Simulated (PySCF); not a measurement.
Telling isomers of C₄H₅FO₃Si apart by NMR

Computational details: NMR shieldings at PBE0/pcSseg-1/GIAO, geometry: GFN2-xTB, in PySCF 2.14 (rapidly exchanging positions averaged, single conformer, non-relativistic, gas phase).

Scale: TMS for 1H, 13C (reference shieldings calculated alike). Splittings of carbon signals by F and P are missing where no couplings were computed. Where no couplings were computed, multiplicities follow the n + 1 count of equivalent neighbours, and m marks all less simple cases (inequivalent or close neighbours, rings, F or P nearby). Shifts are as computed. Against solution values, carbons near 30 ppm lie about +3 ppm off and those near 130 ppm about +5 ppm (rms about the fit 2.1 ppm; single classes can miss by 10 ppm). Of 1328 compounds with measured shifts, 309 miss one by over three times the rms of a fit or turn the order of signals round; such compounds aren't used in these exercises. Signals without a measured value on file couldn't be tested in this way; 1H shifts scatter by 0.2 ppm about their fit, and single ones miss by 0.5 ppm. OH and NH positions are gas-phase values without hydrogen bonding to other molecules.

(1) Tabulate the signals of `O=C1OCOC=C1[SiH2]F`, `O[SiH](O)c1occc1F`, `O=CO[C@@H]1C=C(F)[SiH2]O1`, `O=C/C=C(/F)[SiH2]OC=O`, `O=CC1=C(O[SiH2]O)[C@@H]1F` and their relative energies.

(2) What is the quickest way to tell O=C/C=C(/F)[SiH2]OC=O from O=CC1=C(O[SiH2]O)[C@@H]1F?

(3) What is the quickest way to tell O=C1OCOC=C1[SiH2]F from O=CC1=C(O[SiH2]O)[C@@H]1F?

(4) What is the quickest way to tell O=C1OCOC=C1[SiH2]F from O[SiH](O)c1occc1F?

Answers

(1) 
```json
{"SMILES": "O=C1OCOC=C1[SiH2]F", "carbon types": "2×C 1×CH 1×CH2", "δC": "172.5, 166.1, 107.8, 93.4", "δH": "7.36 (m, 1H), 5.93 (s, 2H), 5.46 (m, 2H)", "E rel. (kcal/mol)": "7.9"}
{"SMILES": "O[SiH](O)c1occc1F", "carbon types": "2×C 2×CH", "δC": "174.1, 150.7, 145.3, 107.8", "δH": "7.47 (m, 1H), 6.50 (m, 1H), 5.13 (s, 1H), 2.28 (br s, 2H)", "E rel. (kcal/mol)": "0.0"}
{"SMILES": "O=CO[C@@H]1C=C(F)[SiH2]O1", "carbon types": "1×C 3×CH", "δC": "182.0, 164.2, 131.0, 94.9", "δH": "8.21 (s, 1H), 7.57 (m, 1H), 6.29 (m, 1H), 5.42 (m, 1H), 5.19 (m, 1H)", "E rel. (kcal/mol)": "36.2"}
{"SMILES": "O=C/C=C(/F)[SiH2]OC=O", "carbon types": "1×C 3×CH", "δC": "204.6, 200.8, 163.6, 127.8", "δH": "9.70 (m, 1H), 7.93 (s, 1H), 6.80 (m, 1H), 5.26 (m, 2H)", "E rel. (kcal/mol)": "37.9"}
{"SMILES": "O=CC1=C(O[SiH2]O)[C@@H]1F", "carbon types": "2×C 2×CH", "δC": "186.4, 166.2, 94.6, 70.7", "δH": "10.46 (br s, 1H), 9.49 (m, 1H), 5.43 (m, 1H), 5.35 (d, 1H), 5.11 (d, 1H)", "E rel. (kcal/mol)": "48.6"}
```

Energies are electronic energies at PBE0/pcSseg-1 on these geometries, without zero-point or thermal terms, each for the one conformer computed, which needn't be the lowest.

(2) Both give the same number of carbon signals, but DEPT or the intensities differ. The first has an α carbon of a C=C–C=O unit (CH) at 127.8 ppm, the second a β carbon of an enol-ether or enamine type C=C (C) at 94.6 ppm. Their most deshielded carbons lie at 204.6 and 186.4 ppm.

(3) Both give the same number of carbon signals, but DEPT or the intensities differ. The first has an sp3 carbon bearing two oxygens (CH2) at 93.4 ppm, the second a three-membered-ring carbon (CH) at 70.7 ppm. Their most deshielded carbons lie at 172.5 and 186.4 ppm. In the proton spectra the most deshielded non-exchanging signals are 7.36 (m, 1H) and 9.49 (m, 1H).

(4) Both give the same number of carbon signals, but DEPT or the intensities differ. The first has an sp3 carbon bearing two oxygens (CH2) at 93.4 ppm, the second an aromatic CH at 107.8 ppm. Their most deshielded carbons lie at 172.5 and 174.1 ppm.

Cost: 5 timed runs behind this (PBE0/pcSseg-1 NMR shielding; inputs of 14 atoms) took 26 to 53 s of wall time each (median 48 s), on one thread of Arm Neoverse N1 or Arm Neoverse V1. The hosts were shared with other jobs.
